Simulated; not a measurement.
Values are calculated unless marked as measured or tabulated.
All-electron atom: Ta II in [Xe] 4f14 5d3 7s1 (not the ground configuration).

Code: a radial shooting solver on a logarithmic mesh with Libxc functionals. Model: Dirac Kohn-Sham, exchange-only PBE, spin-unpolarised, spherical densities, finite nucleus; open shells are shared between the two j in proportion to 2j + 1; Fermi nuclear charge, rms radius 5.3507 fm.

Energy parts (eV):
| part | energy |
|---|---|
| total | -425006.06 |
| kinetic | 477012.12 |
| electron-nucleus | -1059260.37 |
| Hartree | 165750.43 |
| exchange | -8508.24 |

Orbitals (lengths in bohr, moments of r in powers of bohr; r(max) is where P^2 peaks; r(90%) holds 90 % of the orbital's charge):
| orbital | occ. | eigenvalue (eV) | r(90%) | <r^2> | r(max) |
|---|---|---|---|---|---|
| 1s1/2 | 2 | -67265.82 | 0.0340 | 0.0004789 | 0.01168 |
| 2s1/2 | 2 | -11558.27 | 0.122 | 0.007318 | 0.06705 |
| 2p1/2 | 2 | -11048.88 | 0.108 | 0.005233 | 0.04992 |
| 2p3/2 | 4 | -9778.643 | 0.118 | 0.006436 | 0.05666 |
| 3s1/2 | 2 | -2655.147 | 0.300 | 0.04787 | 0.1889 |
| 3p1/2 | 2 | -2428.263 | 0.292 | 0.04397 | 0.1770 |
| 3p3/2 | 4 | -2154.819 | 0.312 | 0.05060 | 0.1908 |
| 3d3/2 | 4 | -1770.945 | 0.285 | 0.03932 | 0.1497 |
| 3d5/2 | 6 | -1711.375 | 0.291 | 0.04114 | 0.1535 |
| 4s1/2 | 2 | -549.0257 | 0.659 | 0.2378 | 0.4293 |
| 4p1/2 | 2 | -455.4203 | 0.676 | 0.2458 | 0.4294 |
| 4p3/2 | 4 | -392.4356 | 0.724 | 0.2818 | 0.4587 |
| 4d3/2 | 4 | -238.4593 | 0.776 | 0.3096 | 0.4563 |
| 4d5/2 | 6 | -226.8883 | 0.793 | 0.3234 | 0.4657 |
| 4f5/2 | 6 | -35.6107 | 1.06 | 0.5118 | 0.4386 |
| 4f7/2 | 8 | -33.6292 | 1.08 | 0.5311 | 0.4437 |
| 5s1/2 | 2 | -82.7519 | 1.59 | 1.365 | 0.9896 |
| 5p1/2 | 2 | -55.6585 | 1.79 | 1.690 | 1.066 |
| 5p3/2 | 4 | -46.9101 | 1.95 | 1.999 | 1.152 |
| 5d3/2 | 1.2 | -13.4586 | 3.15 | 4.770 | 1.537 |
| 5d5/2 | 1.8 | -12.7908 | 3.26 | 5.099 | 1.585 |
| 7s1/2 | 1 | -4.5242 | 9.74 | 53.04 | 6.398 |

The highest occupied level is 7s1/2 at -4.524 eV. Summed over all electrons, <r^2> = 95.48 bohr^2, which gives a Langevin (diamagnetic) susceptibility term of -75.6 x 10^-6 cm^3/mol. The density falls to 0.001 e/bohr^3 at r = 3.87 bohr.

The run behind this took 0.27 s on one thread (processor not recorded).
